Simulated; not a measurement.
One change: `CO[SiH](Cl)OC` becomes `C=CC[SiH](OC)OC`.

PBE0-D4/def2-TZVP geometries, multiplicity 1. Each molecule was computed in one conformer, which needn't be the lowest.

```csv
property,`CO[SiH](Cl)OC`
HOMO energy (B3LYP/def2-TZVPP) / eV,-8.32
size of the dipole moment (PBE/def2-TZVPP) / D,0.88
HOMO–LUMO gap (ωB97M-V/def2-TZVPP) / eV,13.50
LUMO energy (ωB97M-V/def2-TZVPP) / eV,2.52
HOMO energy (ωB97M-V/def2-TZVPP) / eV,-10.98
LUMO energy (B3LYP/def2-TZVPP) / eV,0.63
```

Give the same properties after the change, and the shifts. (Estimate.)

The calculation gave: 
| property | `C=CC[SiH](OC)OC` | shift |
| --- | --- | --- |
| HOMO energy (B3LYP/def2-TZVPP) / eV | -6.85 | 1.47 |
| size of the dipole moment (PBE/def2-TZVPP) / D | 1.04 | 0.16 |
| HOMO–LUMO gap (ωB97M-V/def2-TZVPP) / eV | 11.47 | -2.03 |
| LUMO energy (ωB97M-V/def2-TZVPP) / eV | 2.21 | -0.31 |
| HOMO energy (ωB97M-V/def2-TZVPP) / eV | -9.27 | 1.71 |
| LUMO energy (B3LYP/def2-TZVPP) / eV | -0.03 | -0.66 |

With PBE0 the HOMO rises by 1.52 eV and the LUMO falls by 0.68 eV, so the gap narrows by about 2.20 eV. PBE moves the HOMO by 1.05 eV and ωB97M-V by 1.71 eV. Dipoles are sizes alone; their direction can turn.

B3LYP here is the variant with VWN-RPA as its local correlation; programs differ in this.

Positive LUMOs are unbound, so they and the gaps depend on the basis.

Wall times of runs on species here (13 to 20 atoms): B97M-V/def2-TZVPP single point, 11 s on one NVIDIA H100 GPU, with 3 threads; PBE0-D4/def2-TZVP relaxation (2 runs), 49 to 71 s each on one NVIDIA H100 GPU, with 2 to 3 threads. The processor was AMD EPYC 7R13 (where recorded). Some hosts and some GPUs were shared with other jobs. The program was a development build.
